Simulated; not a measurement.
All-electron atom: neutral rutherfordium in [Rn] 5f14 6d2 7s2. Calculated with a radial shooting solver on a logarithmic mesh with Libxc functionals: scalar-relativistic Kohn-Sham, LDA (Slater exchange, VWN5 correlation), spin-polarised, spherical densities, finite nucleus; open shells are filled with parallel spins first (spin-orbit coupling, left out, can overturn this in heavy ions); Fermi nuclear charge, rms radius 5.95 fm (estimated from 0.836 A^(1/3) + 0.57 fm).

Unscreened Slater integrals over Kohn-Sham orbitals (cm^-1). They are taken over the spin-up orbitals. Empty in this configuration: 7p.

integral    value
F0(6d,6d)   72720
F2(6d,6d)   36140
F4(6d,6d)   23255
F0(6d,7s)   65475
G2(6d,7s)   27543
F0(6d,5f)   95715
F2(6d,5f)   24381
F4(6d,5f)   11691
G1(6d,5f)   10880
G3(6d,5f)  8400.5
G5(6d,5f)  6390.0
F0(6d,6p)   90761
F2(6d,6p)   38281
G1(6d,6p)   39485
G3(6d,6p)   24380
F0(6d,7p)   46537
F2(6d,7p)   17194
G1(6d,7p)   13754
G3(6d,7p)  9219.4
F0(7s,7s)   61298
F0(7s,5f)   78599
G3(7s,5f)  3437.2
F0(7s,6p)   75707
G1(7s,6p)  7986.3
F0(7s,7p)   45459
G1(7s,7p)   21652
F0(5f,5f)  211600
F2(5f,5f)  105140
F4(5f,5f)   68910
F6(5f,5f)   50725
F0(5f,6p)  156590
F2(5f,6p)   65214
G2(5f,6p)   38473
G4(5f,6p)   28900
F0(5f,7p)   50665
F2(5f,7p)  5463.1
G2(5f,7p)  1272.7
G4(5f,7p)  1118.6
F0(6p,6p)  135070
F2(6p,6p)   73572
F0(6p,7p)   49668
F2(6p,7p)  9001.0
G0(6p,7p)  1412.2
G2(6p,7p)  1906.5
F0(7p,7p)   38365
F2(7p,7p)   20299

Derived for the open shells (J is the average intra-shell exchange parameter used in DFT+U). 6d: Racah B = F2/49 - 5 F4/441 = 473.9 cm^-1, C = 35 F4/441 = 1846 cm^-1, C/B = 3.89, F4/F2 = 0.643, J = (F2 + F4)/14 = 4243 cm^-1.

Cost: the run behind this needed 0.41 s of wall time on one thread (processor not recorded).
